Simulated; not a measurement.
Reactions of CH$_{9}$BSSi$_{2}$ (`BC[SiH2]S[SiH3]`).

Program: an electronic-structure code. Geometries: PBE0-D4/def2-TZVP. ΔE: electronic, gas phase. CCSD(T)/CBS is the MP2 limit (def2-TZVPP, def2-QZVPP) plus CCSD(T) − MP2 in def2-TZVPP, frozen cores. This one scheme is used for every species, atoms too. DFT in def2-TZVPP. Open shells (•) are unrestricted, without spin–orbit coupling. Spin–orbit coupling would lower the free atoms: a little for B, C, S, Si. Elements past krypton have def2 core potentials. For Br, Ge, Sn outer-core shells are correlated without core-valence functions, so the limit isn't a true one: a few kJ/mol of doubt a bond, and 10 to 20 or more in all where bonds break to atoms. Scalar relativity is left out up to krypton. One conformer a species, not always the lowest.

| reaction | CCSD(T)/CBS(def2) (kJ/mol) |
| --- | --- |
| `BC[SiH2]S[SiH3]` → B• + C• + 9 H• + S• + 2 Si• | 4649 |
| `BC[SiH2]S[SiH3]` + `CC(F)Br` → `BCC(F)Br` + `C[SiH2]S[SiH3]` | 17 |
| `BC[SiH2]S[SiH3]` + `[NH2][AlH2]` → `BC[SiH2][NH][AlH2]` + `[SiH3]S` | ? |
| `BC[SiH2]S[SiH3]` + NH₃ → `NC[SiH2]S[SiH3]` + BH₃ | 122 |
| `BC[SiH2]S[SiH3]` + `[NH2][GeH3]` → `[SiH3][NH][GeH3]` + `BC[SiH2]S` | 8 |
| `BC[SiH2]S[SiH3]` + `OB[SiH3]` → `BOB[SiH3]` + `C[SiH2]S[SiH3]` | ? |
| `BC[SiH2]S[SiH3]` + `[NH2][Sn][OH]` → `[NH2][Sn][O][SiH3]` + `BC[SiH2]S` | ? |
| `BC[SiH2]S[SiH3]` + H₂O → `O[SiH2]S[SiH3]` + `BC` | -78 |
| `BC[SiH2]S[SiH3]` + `[SiH3]S` → `[SiH3]S[SiH2]S[SiH3]` + `BC` | -59 |

Task: Fill in the missing values. (Best estimate.)

Result: The calculation gave: `BC[SiH2]S[SiH3]` + `[NH2][AlH2]` → `BC[SiH2][NH][AlH2]` + `[SiH3]S`: +10.2 kJ/mol; `BC[SiH2]S[SiH3]` + `OB[SiH3]` → `BOB[SiH3]` + `C[SiH2]S[SiH3]`: -89.9 kJ/mol; `BC[SiH2]S[SiH3]` + `[NH2][Sn][OH]` → `[NH2][Sn][O][SiH3]` + `BC[SiH2]S`: -47.4 kJ/mol.

Largest T1 diagnostic: 0.017, for `[NH2][Sn][OH]`.

Wall times of runs on species here (3 to 14 atoms): PBE0-D4/def2-TZVPP single point (21 runs), 0.2 to 6 s each on 2 to 4 threads, plus one NVIDIA H100 GPU for 2 of the runs; PBE0-D4/def2-TZVP vibrational analysis (15 runs), 0.8 s to 3.4 min each on 2 to 4 threads. They ran on various AMD EPYC and Arm Neoverse processors (where recorded). Some hosts and some GPUs were shared, and the program was a development build.
